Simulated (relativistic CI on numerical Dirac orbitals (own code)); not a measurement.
Radial parameters of Rn63+

Method of calculation: Dirac-Coulomb-Breit CI, separate exchange-only KLI orbitals for each configuration, model QED, unscaled Slater integrals (own radial code, finite nucleus).

Slater integrals F^k, G^k are unscaled and averaged over j, outside the closed core [Ne]; ζ comes from projecting the Hamiltonian with its Breit term on Σ l·s of the shell.

- 3s2 3p6 3d5: F^2(3d,3d) = 726030, F^4(3d,3d) = 469200, ζ(3d) = 471880 cm⁻¹; <r>(3d) = 0.1408, <r^2>(3d) = 0.02296 (bohr units).
- 3s2 3p5 3d6: ζ(3p) = 3.6826e+06, F^2(3d,3d) = 725240, F^4(3d,3d) = 468660, F^2(3p,3d) = 627840, G^1(3p,3d) = 665200, G^3(3p,3d) = 444360, ζ(3d) = 468900 cm⁻¹; <r>(3p) = 0.1563, <r^2>(3p) = 0.0284, <r>(3d) = 0.141, <r^2>(3d) = 0.02301 (bohr units).
- 3s2 3p4 3d7: F^2(3p,3p) = 619730, ζ(3p) = 3.6812e+06, F^2(3d,3d) = 724420, F^4(3d,3d) = 468100, F^2(3p,3d) = 627470, G^1(3p,3d) = 665250, G^3(3p,3d) = 444270, ζ(3d) = 465940 cm⁻¹; <r>(3p) = 0.1564, <r^2>(3p) = 0.02844, <r>(3d) = 0.1411, <r^2>(3d) = 0.02305 (bohr units).

**Question.** Give the Racah parameters of the d shell in 3s2 3p6 3d5.

**Answer.** B = F²/49 − 5F⁴/441 = 9497 cm⁻¹ and C = 35F⁴/441 = 37238 cm⁻¹.

Averages of the first 10 configurations, taken without configuration mixing, which lowers the lowest level and can move excited configurations by several eV; other configurations of the list can lie among them:

```
 Configuration  Parity  States  Average energy above the lowest level (eV)
   3s2 3p6 3d5    even     252                                       302.3
   3s2 3p5 3d6     odd    1260                                      1021.9
   3s2 3p4 3d7    even    1800                                      1751.8
    3s 3p6 3d6    even     420                                      1773.7
       3p6 3d7    even     120                                      3258.9
    3s 3p5 3d7     odd    1440                                      2491.5
3s2 3p6 3d4 4s    even     420                                      2977.3
3s2 3p6 3d4 4p     odd    1260                                      3265.1
3s2 3p4 3d6 4s    even    6300                                      4403.0
3s2 3p5 3d5 4s     odd    3024                                      3685.0
```

Cost: the run behind this needed 1.3 s of wall time on one thread (processor not recorded).
